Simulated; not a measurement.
All-electron atom: Hs2+ in [Hg] 5f14 6p5.75 6d5 7s1 6f0.25 (fractional occupations, a model configuration).

Method: scalar-relativistic Kohn-Sham, r2SCAN, spin-polarised, spherical densities, finite nucleus; open shells are filled with parallel spins first (spin-orbit coupling, left out, can overturn this in heavy ions); meta-GGA in the generalised Kohn-Sham scheme; Fermi nuclear charge, rms radius 5.97 fm (estimated from 0.836 A^(1/3) + 0.57 fm); computed with a radial shooting solver on a logarithmic mesh with Libxc functionals.

Energy parts (Ry):
part                        energy
total                  -85058.2935
kinetic                109253.8446
electron-nucleus      -223548.6433
Hartree                 30507.7534
exchange-correlation    -1271.2483

Orbitals (lengths in bohr, moments of r in powers of bohr):
orbital  occ.  eigenvalue (Ry)      <r^2>      <r>
1s up       1        -12812.50  0.0001598  0.01051
1s down     1        -12812.50  0.0001598  0.01051
2s up       1        -2566.393   0.002333  0.04407
2s down     1        -2566.375   0.002333  0.04407
2p up       3        -1977.481   0.002341  0.04358
2p down     3        -1977.464   0.002341  0.04358
3s up       1        -682.9079    0.01509   0.1146
3s down     1        -682.9047    0.01509   0.1146
3p up       3        -524.5003    0.01763   0.1231
3p down     3        -524.4967    0.01763   0.1231
3d up       5        -420.3868    0.01499   0.1133
3d down     5        -420.3760    0.01499   0.1133
4s up       1        -192.4278    0.06765   0.2448
4s down     1        -192.4143    0.06765   0.2448
4p up       3        -140.9794    0.08376   0.2716
4p down     3        -140.9694    0.08376   0.2716
4d up       5        -101.1381    0.09045   0.2806
4d down     5        -101.1246    0.09044   0.2806
4f up       7        -63.06940    0.08292   0.2680
4f down     7        -63.05548    0.08290   0.2679
5s up       1        -48.97224     0.2673   0.4891
5s down     1        -48.93207     0.2674   0.4892
5p up       3        -32.18388     0.3528   0.5608
5p down     3        -32.15204     0.3530   0.5610
5d up       5        -17.93507     0.4601   0.6371
5d down     5        -17.90689     0.4595   0.6369
6s up       1         -9.45018      1.189    1.032
6s down     1         -9.32360      1.162    1.021
6p up       3         -5.22181      1.883    1.296
6p down  2.75         -4.95176      1.800    1.268
5f up       7         -4.82485     0.7586   0.8028
5f down     7         -4.76175     0.7388   0.7942
7s up       1         -1.96588      6.461    2.408
6d up       5         -1.95888      3.879    1.845
6d down     0         -1.54421      3.904    1.840
7s down     0         -1.52330      7.192    2.533
6f up    0.25         -0.39018      39.22    5.840

The highest occupied level is 6f up at -5.309 eV. The configuration is held as typed, so some empty levels lie below it. Summed over all electrons, <r^2> = 69.35 bohr^2, which gives a Langevin (diamagnetic) susceptibility term of -54.9 x 10^-6 cm^3/mol. The spin density at the nucleus is 1255 e/bohr^3 (1s 3, 2s -14, 3s 13, 4s 22, 5s 6, 6s -264, 7s 1491).

Cost: the run behind this took 0.65 s (wall time) on one thread (processor not recorded).
